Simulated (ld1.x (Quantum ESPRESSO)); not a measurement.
# u(r) = r·R(r): atom against pseudo-atom (Np (Z = 93))

Columns: radius, all-electron u(r) and pseudo u(r) of the 6d shell (level -2.55 eV) of neptunium in the configuration [Xe] 4f14 5d10 5f4 6s2 6p6 6d2 7s1 7p0; Wu–Cohen, non-relativistic, TM scheme, ld1.x (Quantum ESPRESSO) 7.5.

```
r (bohr)  all-electron   pseudo
   0.155        0.0024  -0.0010
   0.310       -0.1554  -0.0080
   0.465        0.0959  -0.0259
   0.620        0.2631  -0.0580
   0.775        0.2461  -0.1054
   0.930        0.1178  -0.1666
   1.085       -0.0467  -0.2379
   1.240       -0.2046  -0.3142
   1.395       -0.3377  -0.3895
   1.550       -0.4410  -0.4583
   1.705       -0.5158  -0.5162
   1.860       -0.5660  -0.5606
   2.015       -0.5964  -0.5907
   2.170       -0.6111  -0.6072
   2.325       -0.6139  -0.6118
   2.480       -0.6079  -0.6070
   2.635       -0.5954  -0.5952
   2.790       -0.5785  -0.5785
   2.945       -0.5586  -0.5586
   3.100       -0.5369  -0.5369
   3.255       -0.5141  -0.5141
   3.410       -0.4911  -0.4911
   3.565       -0.4681  -0.4681
   3.720       -0.4455  -0.4455
   3.875       -0.4235  -0.4235
   4.030       -0.4021  -0.4021
```

(1) How many radial nodes do the two functions have?

(2) At about which radius was the pseudo-wave matched?

(3) Is the pseudo-wave norm-conserving?

## Answers

(1) The all-electron 6d function has n − l − 1 = 3; the pseudo-wave has 0, since the states of the same l below it are removed with the core.

(2) 3.10 bohr. The columns agree to 0.0005 from 2.63 bohr on; several derivatives are matched, so the curves merge somewhat inside the radius.

(3) Yes: the TM scheme keeps the norm inside the radius equal to the all-electron one, which fixes the energy derivative of the logarithmic derivative at the level.

The calculation behind this needed 1.7 s on one thread (processor not recorded).
